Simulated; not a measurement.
Task: Coherent X-ray form factor from a spherical all-electron density. Calculated with a radial shooting solver on a logarithmic mesh with Libxc functionals: Dirac Kohn-Sham, PBE, spin-unpolarised, spherical densities, finite nucleus; Fermi nuclear charge, rms radius of each element as measured or else 0.836 A^(1/3) + 0.57 fm.

sin(theta)/lambda (1/angstrom)  f0 (electrons)
0.05                                   100.528
0.1                                     96.942
0.15                                    92.464
0.2                                     87.659
0.25                                    82.760
0.3                                     77.955
0.4                                     69.178
0.5                                     61.848
0.6                                     55.849
0.8                                     46.743
1                                       40.134
1.25                                    33.889
1.5                                     28.872
2                                       21.146

The species is in the configuration that NIST lists as its ground one. Which atom or ion scatters so?

Result: Neutral nobelium, [Rn] 5f14 7s2. Extrapolating in s^2 from the first two rows gives f0(0) = 101.7, near the electron count 102; among species with that count, the fall with angle is slower the higher Z, and the table is that of Z = 102; from so few rows the species is fixed only to a neighbour or two.

Cost: the calculation behind this took 0.25 s (wall time) on one thread (processor not recorded).
